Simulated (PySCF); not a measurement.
Isomers of C5H7F2S (doublet state), one GFN2-xTB conformer each. Single-point energies are computed at B3LYP/pcH-1 (PySCF, gas phase, no added dispersion term), electronic only. GFN2-xTB treats the open shell by occupation alone, and not every SCF solution was tested for stability.

Question: Rank them by B3LYP/pcH-1 energy, lowest first (kJ/mol).
A. `[CH3:1][S:2]/[C:3]([CH3:4])=[C:5]\[CH:6]([F:7])[F:8]` (doublet state) with C1–S2–C3–C4 90°, C3–C5–C6–F7 -97°
B. `[CH2:1]/[C:2](=[CH:3]/[CH:4]([F:5])[F:6])[S:7][CH3:8]` (doublet state) with H–C1–C2–C3 -1° and 179°, C2–C3–C4–F5 -143°, C1–C2–S7–C8 -9°
C. `[CH2:1][S:2]/[C:3]([CH3:4])=[CH:5]\[CH:6]([F:7])[F:8]` (doublet state) with H–C1–S2–C3 -173° and 31°, C1–S2–C3–C4 6°, C3–C5–C6–F7 -123°
D. `[CH3:1][S:2]/[C:3]([CH3:4])=[CH:5]\[C:6]([F:7])[F:8]` (doublet state) with C1–S2–C3–C4 -2°, C3–C5–C6–F7 0°

Answer: D (0.0), B (5.5), C (36.7), A (100.0).

Neighbours under 21 kJ/mol apart (CS/C(C)=C\[C](F)F and [CH2]/C(=C/C(F)F)SC) can change places with a better method, another conformer or zero-point energy. GFN2-xTB itself gives, in the same order: 0.0, 52.3, 69.7, 123.8. Both levels put the same isomer lowest; measured from each level's own lowest isomer, the values differ by up to 46.8 kJ/mol ([CH2]/C(=C/C(F)F)SC: 52.3 against 5.5).

As an exercise, what shares would exp(−E/RT) give at 298.15 K from these electronic energies alone (no entropy, no degeneracies)?

RT = 2.479 kJ/mol: CS/C(C)=C\[C](F)F 90.0 %, [CH2]/C(=C/C(F)F)SC 10.0 %, [CH2]S/C(C)=C\C(F)F under 0.1 %, CS/C(C)=[C]\C(F)F under 0.1 %.

Timing: 4 timed runs behind this (inputs of 15 atoms) took 89 s to 2.5 min of wall time each, on one thread of various Arm Neoverse processors. The hosts were shared with other jobs, which can slow a run.
